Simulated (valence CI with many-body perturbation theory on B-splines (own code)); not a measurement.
Energy levels of Es LXXXVII

Method: configuration interaction combined with many-body perturbation theory (CI+MBPT): three valence electrons over a frozen Dirac-Fock core [Ne], radial functions for each j: 11 s, 11 p, 10 d, 8 f, 5 g, 2 h, with the one-electron correlation potential Σ1 (screened to all orders), the two-electron term Σ2, the three-electron term Σ3, Breit, model QED; selected single and double excitations, second order for the rest, scaled by the run's own slope (own B-spline code, finite nucleus).

No measured spectrum was set against this ion. As an estimate, large intervals hold to a few tenths of a per cent, small ones and those within an open d or f shell to about a per cent.

Levels 1 to 45 of 154, with energies above the lowest level, (3s^2 3p1/2) J=1/2. "Leading %" is the weight of the configuration and term that name the level; weights of strongly mixed levels are sums over their largest components and can fall short, so below about 35 % the name and the second component can differ from the true leading terms, or belong to a minority configuration. In the jj column 3d3/2^4 stands for four electrons in 3d with j = 3/2. Lifetimes count E1, E2, E3, M1 and M2 decay at the calculated energies, and are blank where another channel may lead or the interval is too uncertain; long ones can be off by a factor of two.

```
No.  Configuration  Term    J  E (× 10³ cm⁻¹)  Leading %  Lifetime   Second component      g                Leading jj
  1         3s2 3p   2P°  1/2            0.00        100                               0.627        3s^2 3p1/2 (100 %)
  2         3s 3p2    4P  1/2          2229.0         47   11.2 ps     32 % 3s 3p2 2S  2.008        3s 3p1/2^2 (100 %)
  3         3s2 3p   2P°  3/2           12418         99   30.0 ps                     1.307         3s^2 3p3/2 (99 %)
  4         3s 3p2    4P  3/2           14260         85   3.48 ps     11 % 3s 3p2 2D  1.581     3s 3p1/2 3p3/2 (98 %)
  5         3s 3p2    2D  5/2           14483         65   27.6 ps     35 % 3s 3p2 4P  1.309     3s 3p1/2 3p3/2 (99 %)
  6         3s 3p2    2D  3/2           14659         35    169 fs     32 % 3s2 3d 2D  0.961     3s 3p1/2 3p3/2 (67 %)
  7         3s 3p2    2P  1/2           14839         68   21.3 fs     32 % 3s 3p2 4P  1.294    3s 3p1/2 3p3/2 (100 %)
  8         3s2 3d    2D  3/2           15232         65   14.9 fs     22 % 3s 3p2 2D  0.842         3s^2 3d3/2 (65 %)
  9       3s 3p 3d   4F°  3/2           16695         64   6.72 ps  13 % 3s 3p 3d 2D°  0.608     3s 3p1/2 3d3/2 (91 %)
 10       3s 3p 3d   2F°  5/2           16938         37   16.0 ps  37 % 3s 3p 3d 4F°  0.992    3s 3p1/2 3d3/2 (100 %)
 11            3p3   2P°  3/2           16938         31    263 fs       18 % 3p3 2D°  1.146      3p1/2^2 3p3/2 (63 %)
 12       3s 3p 3d   4D°  1/2           17278         53   28.3 fs  42 % 3s 3p 3d 2P°  0.413    3s 3p1/2 3d3/2 (100 %)
 13       3s 3p 3d   4D°  3/2           17439         22   15.3 fs  21 % 3s 3p 3d 2P°  1.253     3s 3p1/2 3d3/2 (72 %)
 14         3s2 3d    2D  5/2           17576         99    721 fs                     1.177         3s^2 3d5/2 (99 %)
 15         3p2 3d    2D  3/2           19380         43   3.25 ps     32 % 3p2 3d 4F  0.770      3p1/2^2 3d3/2 (99 %)
 16       3s 3p 3d   4P°  5/2           19462         38    749 fs  32 % 3s 3p 3d 4D°  1.339    3s 3p1/2 3d5/2 (100 %)
 17       3s 3p 3d   2F°  7/2           19650         41    864 fs  36 % 3s 3p 3d 4F°  1.215    3s 3p1/2 3d5/2 (100 %)
 18       3s 3p 3d   2F°  5/2           19770         49    794 fs  24 % 3s 3p 3d 2D°  1.022    3s 3p1/2 3d5/2 (100 %)
 19       3s 3p 3d   2P°  3/2           19803         39    378 fs  31 % 3s 3p 3d 2D°  1.113     3s 3p1/2 3d5/2 (98 %)
 20         3p2 3d    2D  5/2           22105         37    734 fs     18 % 3p2 3d 4D  1.177      3p1/2^2 3d5/2 (99 %)
 21         3s 3p2    4P  5/2           26805         65   88.6 fs     35 % 3s 3p2 2D  1.432        3s 3p3/2^2 (100 %)
 22         3s 3p2    2S  1/2           27252         67   29.2 fs     21 % 3s 3p2 4P  1.943         3s 3p3/2^2 (99 %)
 23         3s 3p2    2P  3/2           27336         57   14.4 fs     32 % 3s 3p2 2D  1.177         3s 3p3/2^2 (99 %)
 24            3p3   2D°  5/2           29111         45   74.4 fs  21 % 3s 3p 3d 4D°  1.191     3s 3p3/2 3d3/2 (55 %)
 25            3p3   4S°  3/2           29236         38   28.8 fs       31 % 3p3 2D°  1.411      3p1/2 3p3/2^2 (69 %)
 26       3s 3p 3d   4P°  1/2           29364         75   35.3 fs       10 % 3p3 2P°  2.078     3s 3p3/2 3d3/2 (90 %)
 27       3s 3p 3d   4D°  3/2           29386         35   18.7 fs  21 % 3s 3p 3d 4P°  1.233     3s 3p3/2 3d3/2 (78 %)
 28       3s 3p 3d   2F°  7/2           29449         47   39.0 fs  42 % 3s 3p 3d 4F°  1.186     3s 3p3/2 3d3/2 (99 %)
 29            3p3   2P°  1/2           29459         62   27.3 fs  17 % 3s 3p 3d 2P°  0.679      3p1/2 3p3/2^2 (62 %)
 30            3p3   2D°  5/2           29503         34   18.3 fs  23 % 3s 3p 3d 4F°  1.123     3s 3p3/2 3d3/2 (64 %)
 31       3s 3p 3d   2D°  3/2           29824         55   12.8 fs  16 % 3s 3p 3d 4P°  1.007     3s 3p3/2 3d3/2 (91 %)
 32       3s 3p 3d   2F°  5/2           29949         50   10.7 fs       19 % 3p3 2D°  0.995     3s 3p3/2 3d3/2 (80 %)
 33       3s 3p 3d   2P°  1/2           30052         50   9.94 fs       26 % 3p3 2P°  0.615     3s 3p3/2 3d3/2 (73 %)
 34         3p2 3d    2F  5/2           31446         44   61.8 fs     32 % 3p2 3d 4F  0.944  3p1/2 3p3/2 3d3/2 (86 %)
 35         3p2 3d    4F  3/2           31557         41   34.5 fs     25 % 3p2 3d 4D  0.864  3p1/2 3p3/2 3d3/2 (97 %)
 36         3p2 3d    4D  1/2           31597         80   28.4 fs     16 % 3p2 3d 2P  0.166  3p1/2 3p3/2 3d3/2 (99 %)
 37       3s 3p 3d   4F°  9/2           31640        100   57.9 ps                     1.307    3s 3p3/2 3d5/2 (100 %)
 38         3p2 3d    2G  7/2           31658         57   31.8 fs     25 % 3p2 3d 2F  0.990  3p1/2 3p3/2 3d3/2 (99 %)
 39         3s 3d2    4F  3/2           31870         34   20.2 fs     16 % 3p2 3d 2D  0.842         3s 3d3/2^2 (52 %)
 40       3s 3p 3d   2D°  5/2           31897         44    133 fs  39 % 3s 3p 3d 4P°  1.332     3s 3p3/2 3d5/2 (99 %)
 41         3p2 3d    2D  5/2           31908         24   22.5 fs     24 % 3p2 3d 4F  1.082  3p1/2 3p3/2 3d3/2 (74 %)
 42         3p2 3d    2P  1/2           31957         26   29.0 fs     26 % 3p2 3d 4P  1.709  3p1/2 3p3/2 3d3/2 (74 %)
 43       3s 3p 3d   4D°  7/2           31982         48    358 fs  41 % 3s 3p 3d 2F°  1.264     3s 3p3/2 3d5/2 (99 %)
 44       3s 3p 3d   2D°  3/2           32043         45    170 fs  35 % 3s 3p 3d 2P°  1.121     3s 3p3/2 3d5/2 (98 %)
 45         3s 3d2    4F  3/2           32149         36   13.1 fs     23 % 3p2 3d 2D  0.829  3p1/2 3p3/2 3d3/2 (54 %)
```

The ionisation energy to 3s2 1S_0 of the next ion comes out as 14027 eV (NIST: 14030 ± 240 eV (theoretical)). All 154 levels together are meant to be complete up to 56708 × 10³ cm⁻¹.

Timing: the calculation behind this took 28 s of wall time on one thread of AMD EPYC 9R45 (Zen 5). The host was shared with other jobs, which can slow a run.
